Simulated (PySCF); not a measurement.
C$_{3}$H$_{10}$NSi, charge -1, singlet, at a GFN2-xTB geometry (a state made from the parent by changing its charge); MP2/6-31G* (PySCF).

PySCF was given this input:
```python
from pyscf import gto, scf, mp

mol = gto.M(
    atom='''
C     0.20000905    1.36379360   -1.24399285
Si   -0.16066030    0.04883476    0.14355533
C    -0.41341765   -1.57246960   -0.84302981
C     1.63251475   -0.14812354    0.87164720
N    -1.44931414    0.24570930    1.15638562
H    -0.69576575    1.53282157   -1.84011767
H     1.00130770    1.09022456   -1.93019099
H     0.46832763    2.32181289   -0.79776772
H    -0.47208684   -2.42236765   -0.16907322
H     0.39061130   -1.76539484   -1.55170445
H    -1.34479682   -1.53587133   -1.40064650
H     2.39661814   -0.39234712    0.13389127
H     1.94343759    0.77145747    1.36829830
H     1.64481175   -0.93408283    1.62559218
H    -1.45265851    1.07089290    1.74949751
''',
    basis='6-31g*',
    charge=-1,
    verbose=4,
)

mf = scf.RHF(mol)
mf.kernel()

pt = mp.MP2(mf)
pt.kernel()
print('E(MP2) = %.10f' % pt.e_tot)
```

The log (banner, timings and long lists left out):

```
PySCF version 2.14.0

[INPUT] verbose = 4
[INPUT] num. atoms = 15
[INPUT] num. electrons = 50
[INPUT] charge = -1
[INPUT] spin (= nelec alpha-beta = 2S) = 0
[INPUT] symmetry False subgroup None
[INPUT] Mole.unit = angstrom
[INPUT] Symbol           X                Y                Z      unit          X                Y                Z       unit  Magmom
[INPUT]  1 C      0.200009050000   1.363793600000  -1.243992850000 AA    0.377962326934   2.577196394435  -2.350805787417 Bohr   0.0
[INPUT]  2 Si    -0.160660300000   0.048834760000   0.143555330000 AA   -0.303603966090   0.092284321759   0.271280257422 Bohr   0.0
[INPUT]  3 C     -0.413417650000  -1.572469600000  -0.843029810000 AA   -0.781246133561  -2.971536883204  -1.593095455744 Bohr   0.0
[INPUT]  4 C      1.632514750000  -0.148123540000   0.871647200000 AA    3.085005771813  -0.279912923201   1.647174485244 Bohr   0.0
[INPUT]  5 N     -1.449314140000   0.245709300000   1.156385620000 AA   -2.738806793060   0.464323283259   2.185252116185 Bohr   0.0
[INPUT]  6 H     -0.695765750000   1.532821570000  -1.840117670000 AA   -1.314806714353   2.896612965126  -3.477318433273 Bohr   0.0
[INPUT]  7 H      1.001307700000   1.090224560000  -1.930190990000 AA    1.892197319418   2.060225832674  -3.647532339203 Bohr   0.0
[INPUT]  8 H      0.468327630000   2.321812890000  -0.797767720000 AA    0.885010957267   4.387590474585  -1.507562501819 Bohr   0.0
[INPUT]  9 H     -0.472086840000  -2.422367650000  -0.169073220000 AA   -0.892114834611  -4.577611431506  -0.319502080798 Bohr   0.0
[INPUT] 10 H      0.390611300000  -1.765394840000  -1.551704450000 AA    0.738148378160  -3.336112749320  -2.932296436769 Bohr   0.0
[INPUT] 11 H     -1.344796820000  -1.535871330000  -1.400646500000 AA   -2.541297682986  -2.902376176271  -2.646838282331 Bohr   0.0
[INPUT] 12 H      2.396618140000  -0.392347120000   0.133891270000 AA    4.528951909765  -0.741428602562   0.253017830770 Bohr   0.0
[INPUT] 13 H      1.943437590000   0.771457470000   1.368298300000 AA    3.672564785285   1.457843335050   2.585709043708 Bohr   0.0
[INPUT] 14 H      1.644811750000  -0.934082830000   1.625592180000 AA    3.108243733967  -1.765160726359   3.071924010435 Bohr   0.0
[INPUT] 15 H     -1.452658510000   1.070892900000   1.749497510000 AA   -2.745126736419   2.023694289741   3.306071149509 Bohr   0.0

nuclear repulsion = 237.175181553319
number of shells = 52
number of NR pGTOs = 199
number of NR cGTOs = 94
basis = 6-31g*
ecp = {}

******** <class 'pyscf.scf.hf.RHF'> ********
method = RHF
initial guess = minao
damping factor = 0
level_shift factor = 0
DIIS = <class 'pyscf.scf.diis.CDIIS'>
diis_start_cycle = 1
diis_space = 8
diis_damp = 0
SCF conv_tol = 1e-09
SCF conv_tol_grad = None
SCF max_cycles = 50
direct_scf = True
direct_scf_tol = 1e-13
Set gradient conv threshold to 3.16228e-05
Initial guess from minao.
init E= -462.98577490054
  HOMO = -0.250524899464613  LUMO = 0.108232202280571  gap/eV = 9.76228
cycle= 1 E= -462.672689379811  delta_E= 0.313  |g|= 0.592  |ddm|= 3.11
  HOMO = 0.0257216040271184  LUMO = 0.3701996868523  gap/eV = 9.37373
cycle= 2 E= -462.749527502875  delta_E= -0.0768  |g|= 0.354  |ddm|= 1.12
  HOMO = -0.101455419357445  LUMO = 0.36927927383489  gap/eV = 12.80934
cycle= 3 E= -462.779186283879  delta_E= -0.0297  |g|= 0.066  |ddm|= 0.429
  HOMO = -0.100693646652547  LUMO = 0.368271052211888  gap/eV = 12.76118
cycle= 4 E= -462.780721933649  delta_E= -0.00154  |g|= 0.0155  |ddm|= 0.113
  HOMO = -0.0988258956008172  LUMO = 0.369862051507275  gap/eV = 12.75365
cycle= 5 E= -462.780813957682  delta_E= -9.2e-05  |g|= 0.00318  |ddm|= 0.0243
  HOMO = -0.0985758091232229  LUMO = 0.369475982494431  gap/eV = 12.73634
cycle= 6 E= -462.780820127425  delta_E= -6.17e-06  |g|= 0.00093  |ddm|= 0.008
  HOMO = -0.0985680907629667  LUMO = 0.369477477647474  gap/eV = 12.73617
cycle= 7 E= -462.780820875815  delta_E= -7.48e-07  |g|= 0.000339  |ddm|= 0.00298
  HOMO = -0.098525675241834  LUMO = 0.369465264461171  gap/eV = 12.73468
cycle= 8 E= -462.780820990168  delta_E= -1.14e-07  |g|= 0.000117  |ddm|= 0.00131
  HOMO = -0.0985086941419944  LUMO = 0.36946178797182  gap/eV = 12.73413
cycle= 9 E= -462.780821005524  delta_E= -1.54e-08  |g|= 2.73e-05  |ddm|= 0.000569
  HOMO = -0.0984984394462214  LUMO = 0.369462237676325  gap/eV = 12.73386
cycle= 10 E= -462.780821006305  delta_E= -7.81e-10  |g|= 5.4e-06  |ddm|= 0.00013
  HOMO = -0.098497238459986  LUMO = 0.369462037876435  gap/eV = 12.73382
Extra cycle  E= -462.780821006324  delta_E= -1.88e-11  |g|= 2.31e-06  |ddm|= 1.25e-05
converged SCF energy = -462.780821006324

******** <class 'pyscf.mp.mp2.RMP2'> ********
nocc = 25, nmo = 94
E(RMP2) = -463.445938965558  E_corr = -0.665117959234737
E(SCS-RMP2) = -463.441537470385  E_corr = -0.660716464061673
E_corr(same-spin) = -0.158567408100014
E_corr(oppo-spin) = -0.506550551134723
E(MP2) = -463.4459389656
```
